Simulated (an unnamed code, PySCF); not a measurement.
This triplet is an excited state, 1.69 eV above the relaxed singlet at the level frozen-core CCSD(T)/cc-pVDZ // PBE0-D3(BJ)/def2-TZVP (unnamed code).

```xyz
7

N      1.4284    -0.1216     0.2531
Ge     0.3667     0.9246    -0.7892
C     -1.4580     0.2840    -0.3027
O     -1.5509    -0.6044     0.5216
H      1.0743    -0.8208     0.8850
H      2.4309    -0.0503     0.2486
H     -2.2913     0.7792    -0.8164
```

Charge 0, multiplicity 3.

Problem. Give the Mulliken and meta-Löwdin atomic charges from PySCF with PBE0-D3(BJ)/def2-TZVP.

Solution. 
```tsv
atom	Mulliken (e)	meta-Löwdin (e)
N1	-0.64	-0.67
Ge2	0.26	0.35
C3	-0.07	-0.01
O4	-0.22	-0.30
H5	0.26	0.25
H6	0.24	0.24
H7	0.15	0.14
```
